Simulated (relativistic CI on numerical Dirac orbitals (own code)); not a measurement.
Bk73+: sensitivity of the levels to the model

Base calculation: Dirac-Coulomb-Breit CI, KLI orbitals optimised for each configuration, model QED, unscaled Slater integrals.

CI space (outside the closed core [Ne]): 3s2 3p6 3d6, 3s2 3p5 3d7, 3s2 3p4 3d8, 3s 3p6 3d7, 3p6 3d8, 3s 3p5 3d8, 3s2 3p6 3d5 4s, 3s2 3p6 3d5 4p, 3s2 3p4 3d7 4s, 3s2 3p6 3d5 4d, 3s2 3p5 3d6 4s, 3s2 3p4 3d7 4p, 3s2 3p6 3d5 4f, 3s2 3p4 3d7 4d, 3s2 3p5 3d6 4p, 3s 3p5 3d7 4s, 3s2 3p6 3d4 4s2, 3s2 3p5 3d6 4d, 3s 3p6 3d6 4s, 3s2 3p6 3d5 5s, 3s2 3p5 3d5 4s2, 3p6 3d7 4s, 3p6 3d7 4d, 3s 3p6 3d5 4s2. Levels of other configurations are missing.

The lowest level and the first level of each name with at least 55 % of one term (blank where a level has no safe partner in the second run):

```tsv
Level	Base (eV)	Shift (eV)
3s2 3p6 3d6 3F_4	0.000	0.000
3s2 3p6 3d6 3P_0	42.198	+2.066
3s2 3p6 3d6 3H_6	252.573	-1.433
3s2 3p6 3d6 3G_5	253.509	-1.061
3s2 3p6 3d6 3P_1	290.820	+0.750
3s2 3p6 3d6 3F_3	290.931	+0.505
3s2 3p6 3d6 5D_2	493.567	-0.585
3s2 3p6 3d6 5D_0	497.157	-0.388
3s2 3p6 3d6 3H_5	505.496	-1.339
3s2 3p6 3d6 1I_6	508.662	-1.670
3s2 3p6 3d6 1S_0	600.129	+2.189
3s2 3p5 3d7 5G°_6	709.383	-1.636
3s2 3p5 3d7 3P°_0	726.214	-0.444
3s2 3p5 3d7 3F°_4	748.884	-1.058
```

At this charge energies of transitions that change n are usually good to better than 1 %, and those within a shell (Δn = 0) to a few per cent.

Question: One thing was changed in a second run, which moved the levels as shown. Which?
A. configuration mixing switched off
B. QED terms removed
C. Breit term removed
D. P86 correlation estimate

Answer: A. Configuration mixing switched off. Without mixing, levels that were pushed by configurations of the same parity and J return to their single-configuration places.

LS names give the leading component of a level, which can be under half, so a name can repeat, a term be missing and a line seem to break the LS rules.

Cost: of two timed runs behind this, the shorter needed 17 s of wall time and the longer 21 s, on one thread (processor not recorded).
